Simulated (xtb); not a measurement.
xtb input (GFN2-xTB):

```bash
xtb mol.xyz --gfn 2 --sp --chrg 0 --uhf 0
```
mol.xyz:
```
3

Sn     0.00310420    -0.00192177     0.34435198
F      0.69626342     1.27270737    -0.95581460
F     -0.71350896    -1.26203088    -0.95725199
```

Output:

```
-----------------------------------------------------------
     |                   =====================                   |
     |                           x T B                           |
     |                   =====================                   |
     |                         S. Grimme                         |
     |          Mulliken Center for Theoretical Chemistry        |
     |                    University of Bonn                     |
      -----------------------------------------------------------

   xtb is free software: you can redistribute it and/or modify it under
   the terms of the GNU Lesser General Public License as published by
   the Free Software Foundation, either version 3 of the License, or
   (at your option) any later version.

   xtb is distributed in the hope that it will be useful,
   but WITHOUT ANY WARRANTY; without even the implied warranty of
   MERCHANTABILITY or FITNESS FOR A PARTICULAR PURPOSE.  See the
   GNU Lesser General Public License for more details.

   Cite this work as:
   * C. Bannwarth, E. Caldeweyher, S. Ehlert, A. Hansen, P. Pracht,
     J. Seibert, S. Spicher, S. Grimme, WIREs Comput. Mol. Sci., 2020, 11,
     e01493. DOI: 10.1002/wcms.1493

   for GFN2-xTB:
   * C. Bannwarth, S. Ehlert and S. Grimme., J. Chem. Theory Comput., 2019,
     15, 1652-1671. DOI: 10.1021/acs.jctc.8b01176
   for GFN1-xTB:
   * S. Grimme, C. Bannwarth, P. Shushkov, J. Chem. Theory Comput., 2017,
     13, 1989-2009. DOI: 10.1021/acs.jctc.7b00118
   for GFN0-xTB:
   * P. Pracht, E. Caldeweyher, S. Ehlert, S. Grimme, ChemRxiv, 2019, preprint.
     DOI: 10.26434/chemrxiv.8326202.v1
   for GFN-FF:
   * S. Spicher and S. Grimme, Angew. Chem. Int. Ed., 2020, 59, 15665-15673.
     DOI: 10.1002/anie.202004239

   for ALPB and GBSA implicit solvation:
   * S. Ehlert, M. Stahn, S. Spicher, S. Grimme, J. Chem. Theory Comput.,
     2021, 17, 4250-4261. DOI: 10.1021/acs.jctc.1c00471

   for ddCOSMO and CPCM-X implicit solvation:
   * M. Stahn, S. Ehlert, S. Grimme, J. Phys. Chem. A,
     2023, XX, XXXX-XXXX. DOI: 10.1021/acs.jpca.3c04382

   for DFT-D4:
   * E. Caldeweyher, C. Bannwarth and S. Grimme, J. Chem. Phys., 2017,
     147, 034112. DOI: 10.1063/1.4993215
   * E. Caldeweyher, S. Ehlert, A. Hansen, H. Neugebauer, S. Spicher,
     C. Bannwarth and S. Grimme, J. Chem. Phys., 2019, 150, 154122.
     DOI: 10.1063/1.5090222
   * E. Caldeweyher, J.-M. Mewes, S. Ehlert and S. Grimme, Phys. Chem. Chem. Phys.
     2020, 22, 8499-8512. DOI: 10.1039/D0CP00502A

   for sTDA-xTB:
   * S. Grimme and C. Bannwarth, J. Chem. Phys., 2016, 145, 054103.
     DOI: 10.1063/1.4959605

   in the mass-spec context:
   * V. Asgeirsson, C. Bauer and S. Grimme, Chem. Sci., 2017, 8, 4879.
[...]
         8        2.0000           -0.4711766             -12.8214
         9        2.0000           -0.4545522             -12.3690 (HOMO)
        10                         -0.2700635              -7.3488 (LUMO)
        11                         -0.2165452              -5.8925
        12                         -0.2085088              -5.6738
        13                         -0.1798503              -4.8940
        14                         -0.1760289              -4.7900
       ...                                ...                  ...
        17                          0.2820976               7.6763
      -------------------------------------------------------------
                  HL-Gap            0.1844887 Eh            5.0202 eV
             Fermi-level           -0.3623078 Eh           -9.8589 eV

 SCC (total)                   0 d,  0 h,  0 min,  0.003 sec
 SCC setup                      ...        0 min,  0.000 sec (  3.057%)
 Dispersion                     ...        0 min,  0.000 sec (  0.896%)
 classical contributions        ...        0 min,  0.000 sec (  0.600%)
 integral evaluation            ...        0 min,  0.000 sec ( 14.847%)
 iterations                     ...        0 min,  0.002 sec ( 60.871%)
 molecular gradient             ...        0 min,  0.000 sec ( 16.992%)
 printout                       ...        0 min,  0.000 sec (  2.080%)

         :::::::::::::::::::::::::::::::::::::::::::::::::::::
         ::                     SUMMARY                     ::
         :::::::::::::::::::::::::::::::::::::::::::::::::::::
         :: total energy             -11.694281190373 Eh    ::
         :: gradient norm              0.053198001874 Eh/a0 ::
         :: HOMO-LUMO gap              5.020192258744 eV    ::
         ::.................................................::
         :: SCC energy               -11.696723228474 Eh    ::
         :: -> isotropic ES            0.006707161963 Eh    ::
         :: -> anisotropic ES          0.006939322032 Eh    ::
         :: -> anisotropic XC         -0.002607313276 Eh    ::
         :: -> dispersion             -0.001062602528 Eh    ::
         :: repulsion energy           0.002442038101 Eh    ::
         :: add. restraining           0.000000000000 Eh    ::
         :: total charge               0.000000000000 e     ::
         :::::::::::::::::::::::::::::::::::::::::::::::::::::

           -------------------------------------------------
          |                Property Printout                |
           -------------------------------------------------

    * Orbital Energies and Occupations

         #    Occupation            Energy/Eh            Energy/eV
      -------------------------------------------------------------
         1        2.0000           -0.9142412             -24.8778
         2        2.0000           -0.7767868             -21.1374
         3        2.0000           -0.7342014             -19.9786
         4        2.0000           -0.4925899             -13.4041
         5        2.0000           -0.4875732             -13.2675
         6        2.0000           -0.4856662             -13.2157
         7        2.0000           -0.4788138             -13.0292
         8        2.0000           -0.4711766             -12.8214
         9        2.0000           -0.4545522             -12.3690 (HOMO)
        10                         -0.2700635              -7.3488 (LUMO)
Note: The following floating-point exceptions are signalling: IEEE_DENORMAL
normal termination of xtb
        11                         -0.2165452              -5.8925
        12                         -0.2085088              -5.6738
        13                         -0.1798503              -4.8940
        14                         -0.1760289              -4.7900
        15                         -0.1462978              -3.9810
        16                          0.0513514               1.3973
        17                          0.2820976               7.6763
      -------------------------------------------------------------
                  HL-Gap            0.1844887 Eh            5.0202 eV
             Fermi-level           -0.3623078 Eh           -9.8589 eV

     #   Z          covCN         q      C6AA      α(0)
     1  50 Sn       1.416     0.631   444.145    45.669
     2   9 F        0.708    -0.315    12.510     4.177
     3   9 F        0.708    -0.315    12.510     4.177

 Mol. C6AA /au·bohr⁶  :        754.761748
 Mol. C8AA /au·bohr⁸  :      68677.205925
 Mol. α(0) /au        :         54.021787

Wiberg/Mayer (AO) data.
largest (>0.10) Wiberg bond orders for each atom

 ---------------------------------------------------------------------------
     #   Z sym  total        # sym  WBO       # sym  WBO       # sym  WBO
 ---------------------------------------------------------------------------
     1  50 Sn   2.372 --     2 F    1.186     3 F    1.186
     2   9 F    1.212 --     1 Sn   1.186
     3   9 F    1.212 --     1 Sn   1.186
 ---------------------------------------------------------------------------

Topologies differ in total number of bonds
Writing topology from bond orders to xtbtopo.mol

molecular dipole:
                 x           y           z       tot (Debye)
 q only:        0.014      -0.009       1.551
   full:        0.022      -0.014       2.420       6.151
molecular quadrupole (traceless):
                xx          xy          yy          xz          yz          zz
 q only:        1.587      -3.019      -2.162      -0.026       0.012       0.575
  q+dip:        1.371      -3.450      -2.912      -0.018       0.006       1.541
   full:        3.819      -6.056      -3.701      -0.069       0.035      -0.118

           -------------------------------------------------
          | TOTAL ENERGY              -11.694281190373 Eh   |
          | GRADIENT NORM               0.053198001874 Eh/α |
          | HOMO-LUMO GAP               5.020192258744 eV   |
           -------------------------------------------------

------------------------------------------------------------------------
------------------------------------------------------------------------
 total:
 SCF:
```
